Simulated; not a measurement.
Isolated molecules relaxed with PBE0-D4/def2-TZVP; ΔE leaves out vibrations. CCSD(T)/CBS adds triple-zeta CCSD(T) − MP2 to the extrapolated MP2 energy (def2 sets, frozen cores). DFT in def2-TZVPP. HSE06 is defined as in plane-wave codes. Elements past krypton have def2 core potentials. For Br, Cd outer-core shells are correlated without core-valence functions, which leaves a few kJ/mol of doubt a bond. Scalar relativity is left out up to krypton. Each species was taken in one conformer, which may not be the lowest.

`C[N](C)[Cd][Cl]` + HBr → `[Cl][Cd][Br]` + `CNC`  (ligand exchange at a Cd–N bond)

```tsv
level	ΔE (kcal/mol)	difference from CCSD(T)/CBS
LDA (SPW92)	-34.3	5.4
PBE0-D4	-40.1	-0.4
r2SCAN0-D4	-41.5	-1.8
PBE	-37.3	2.4
PBE0	-41.0	-1.3
HSE06	-41.0	-1.3
BHLYP	-44.3	-4.6
MP2/def2-QZVPP	-37.3	2.4
HF/CBS(def2)	-50.7	-11.0
MP2/CBS(def2)	-38.6	1.1
CCSD(T)/CBS	-39.7	0
```

Largest T1 diagnostic among the species: 0.014.

From PBE to PBE0 (25 % exact exchange), in def2-TZVPP and without D4, ΔE moves by −3.7 kcal/mol. In def2-TZVPP, CCSD(T) changes the Hartree–Fock value by +14.0 kcal/mol (the triples alone add +1.9 kcal/mol) and MP2 changes it by +15.1 kcal/mol.

CCSD(T)/CBS has its own doubt, a few kJ/mol and more with outer-core shells, so smaller differences from it don't rank the levels.

Wall times of runs on species here (2 to 11 atoms): PBE0-D4/def2-TZVPP single point (4 runs), 0.5 to 3.6 s each; PBE0-D4/def2-TZVP vibrational analysis (4 runs), 3.5 s to 2.6 min each. They ran on 2 to 4 threads of AMD EPYC 7R13 or Arm Neoverse V2 (where recorded). Some hosts were shared, and the program was a development build.
